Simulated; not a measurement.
The geometry has C5v symmetry (within 0.05 Å) and had no frequency check at the DFT level, so a distortion to lower symmetry isn't ruled out.

Z-matrix (Å, degrees):
```
N
H 1 1.0197
B 1 1.6972 2 115.38
H 3 1.1956 1 114.14 2 0.00
B 1 1.6973 2 115.37 3 -144.00
H 5 1.1956 1 114.13 2 0.00
B 1 1.6974 2 115.38 3 144.00
H 7 1.1956 1 114.14 2 0.00
B 1 1.6975 2 115.38 3 72.00
H 9 1.1956 1 114.13 2 0.00
B 1 1.6975 2 115.38 3 -72.00
H 11 1.1956 1 114.13 2 0.00
B 11 1.7593 12 132.75 1 -136.19
H 13 1.1997 11 119.05 12 -10.30
B 11 1.7593 12 132.75 1 136.20
H 15 1.1997 11 119.05 12 10.30
B 9 1.7593 10 132.75 1 136.19
H 17 1.1997 9 119.05 10 10.30
B 7 1.7594 8 132.74 1 -136.20
H 19 1.1997 7 119.05 8 -10.30
B 9 1.7594 10 132.75 1 -136.20
H 21 1.1997 9 119.05 10 -10.29
B 21 1.7827 22 124.86 9 144.12
H 23 1.1997 21 121.42 22 0.00
```
Charge 0, multiplicity 1.

These are frozen-core CCSD(T)/def2-SVPD // PBE0-D3(BJ)/def2-SVP run with values and carry that method's errors.

* **HF energy**: -332.78802 Ha
* **MP2 correlation energy**: -1.30111 Ha

**Question.** Estimate the CCSD correlation energy, the (T) correction, the total energy and the T1 diagnostic.

**Answer.** 
| Quantity | Value |
|---|---|
| CCSD correlation energy | -1.35427 Ha |
| (T) correction | -0.07057 Ha |
| CCSD(T) total energy | -334.21286 Ha |
| T1 diagnostic | 0.010 |
